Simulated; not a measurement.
Born–Oppenheimer molecular dynamics of CH7Al2N (11 atoms, charge 0, multiplicity 1). It starts at the highest image of a converged band. Of that band: Neighbouring images differ by up to 1.5 eV, so the band resolves the path poorly. A vibrational analysis at the climbing image gives one clearly imaginary mode, 1289i cm⁻¹: a first-order saddle point.

All numbers below come from RKS BLYP-D4/def2-SVP.

- ensemble: NVE (velocity Verlet)
- time step: 0.5 fs
- steps asked: 200
- starting velocities drawn for: 100 K
- seed: 6207

First frame:

```xyz
11
Properties=species:S:1:pos:R:3
C -0.200 1.298 -0.096
N -0.033 -0.180 -0.127
Al -0.265 -1.184 1.416
Al 0.921 -1.056 -1.621
H 0.775 1.793 -0.296
H -0.896 1.619 -0.899
H -0.608 1.675 0.866
H -0.519 -2.743 1.312
H -0.245 -0.349 2.769
H 1.850 0.139 -2.222
H -0.715 -1.069 -1.082
```

Q: How far do the bonds stretch over the last three quarters of this one trajectory? (Pairs bonded in most of those frames.)

A: 
```json
{"bond": "C1–N2", "mean (Å)": "1.488", "spread (Å)": "0.022", "shortest": "1.44", "longest": "1.53"}
{"bond": "C1–H5", "mean (Å)": "1.113", "spread (Å)": "0.002", "shortest": "1.11", "longest": "1.12"}
{"bond": "C1–H6", "mean (Å)": "1.112", "spread (Å)": "0.011", "shortest": "1.10", "longest": "1.13"}
{"bond": "C1–H7", "mean (Å)": "1.114", "spread (Å)": "0.021", "shortest": "1.08", "longest": "1.15"}
{"bond": "N2–Al3", "mean (Å)": "1.837", "spread (Å)": "0.041", "shortest": "1.78", "longest": "1.91"}
{"bond": "N2–Al4", "mean (Å)": "1.844", "spread (Å)": "0.047", "shortest": "1.78", "longest": "1.97"}
{"bond": "Al3–H8", "mean (Å)": "1.592", "spread (Å)": "0.016", "shortest": "1.56", "longest": "1.62"}
{"bond": "Al3–H9", "mean (Å)": "1.595", "spread (Å)": "0.008", "shortest": "1.58", "longest": "1.61"}
{"bond": "Al4–H10", "mean (Å)": "1.674", "spread (Å)": "0.094", "shortest": "1.48", "longest": "1.92"}
{"bond": "Al4–H11", "mean (Å)": "1.764", "spread (Å)": "0.195", "shortest": "1.42", "longest": "2.07"}
```

Mean temperature of the second half: 1268 K. The conserved energy stayed within 0.28 meV per atom of its start (net change -0.059 meV per atom), so the integration is sound. The system heated up, since it started high on the potential surface and ran downhill. A run of 0.1 ps of so small a system gives no equilibrium averages. The orbitals stay closed-shell, which can raise the energy where a bond breaks towards radicals; this wasn't checked here.

The run took 3.2 min on 2 threads of Intel(R) Xeon(R) 6975P-C (Granite Rapids) (shared host), peak memory 0.16 GiB.
